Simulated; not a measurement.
Ionisation ladder of hafnium, from Hf to Hf21+. Each ion is in the ground configuration listed by NIST, and IE = E(next ion) - E(this ion). All-electron calculation, scalar-relativistic Kohn-Sham, LDA (Slater exchange, VWN5 correlation), spin-polarised, spherical densities, finite nucleus; open shells are filled with parallel spins first (spin-orbit coupling, left out, can overturn this in heavy ions); Fermi nuclear charge, rms radius 5.347 fm. Program: a radial shooting solver on a logarithmic mesh with Libxc functionals.

| species | configuration | E (hartree) | IE, Delta-SCF (eV) | IE, NIST (eV) | kind | error (eV) |
|---|---|---|---|---|---|---|
| Hf | [Xe] 4f14 5d2 6s2 | -15067.2002 | 7.065 | 6.825 | exp. | +0.240 |
| Hf+ | [Xe] 4f14 5d1 6s2 | -15066.9406 | 15.431 | 14.61 | theory | +0.821 |
| Hf2+ | [Xe] 4f14 5d2 | -15066.3735 | 22.570 | 22.55 | theory | +0.020 |
| Hf3+ | [Xe] 4f14 5d1 | -15065.5441 | 33.340 | 33.37 | semi-emp. | -0.030 |
| Hf4+ | [Xe] 4f14 | -15064.3189 | 69.904 | 68.37 | semi-emp. | +1.534 |
| Hf5+ | [Xe] 4f13 | -15061.7499 | 102.28 | 98 | theory | +4.3 |
| Hf6+ | [Kr] 4d10 4f13 5s2 5p5 | -15057.9911 | 119.13 | 118 | theory | +1.1 |
| Hf7+ | [Kr] 4d10 4f13 5s2 5p4 | -15053.6132 | 136.29 | 137 | theory | -0.7 |
| Hf8+ | [Kr] 4d10 4f13 5s2 5p3 | -15048.6048 | 157.89 | 157 | theory | +0.9 |
| Hf9+ | [Kr] 4d10 4f13 5s2 5p2 | -15042.8023 | 176.43 | 187 | theory | -10.6 |
| Hf10+ | [Kr] 4d10 4f12 5s2 5p2 | -15036.3185 | 198.74 | 209 | theory | -10.3 |
| Hf11+ | [Kr] 4d10 4f12 5s2 5p1 | -15029.0150 | 217.93 | 230 | theory | -12.1 |
| Hf12+ | [Kr] 4d10 4f12 5s2 | -15021.0062 | 253.58 | 270 | theory | -16.4 |
| Hf13+ | [Kr] 4d10 4f11 5s2 | -15011.6873 | 302.36 | 310 | theory | -7.6 |
| Hf14+ | [Kr] 4d10 4f11 5s1 | -15000.5756 | 327.70 | 334 | theory | -6.3 |
| Hf15+ | [Kr] 4d10 4f11 | -14988.5330 | 339.80 | 359 | theory | -19.2 |
| Hf16+ | [Kr] 4d10 4f10 | -14976.0457 | 375.79 | 399 | theory | -23.2 |
| Hf17+ | [Kr] 4d10 4f9 | -14962.2357 | 413.04 | 440 | theory | -27.0 |
| Hf18+ | [Kr] 4d10 4f8 | -14947.0566 | 451.52 | 481 | theory | -29.5 |
| Hf19+ | [Kr] 4d10 4f7 | -14930.4636 | 500.96 | 520 | theory | -19.0 |
| Hf20+ | [Kr] 4d10 4f6 | -14912.0536 | 542.59 | 570 | theory | -27.4 |
| Hf21+ | [Kr] 4d10 4f5 | -14892.1136 | 585.38 | 610 | theory | -24.6 |

Reference values: NIST Atomic Spectra Database (exp. = measured, semi-emp. = semi-empirical, theory = theoretical value adopted there). The ionisation energy per charge of the ion left behind rises most, in proportion, at Hf4+ ([Xe] 4f14), from 8.335 to 13.981 eV. Against the entries that are not theoretical the mean signed error is +1.9 % and the largest +3.5 %. Open shells are spherical and high-spin; term and fine-structure splittings are not resolved. Spin-orbit splitting is averaged out at the scalar-relativistic level.

Time and hardware: 23 timed runs behind this took 0.2 to 3.7 s of wall time each (median 0.25 s), on one thread (processor not recorded).
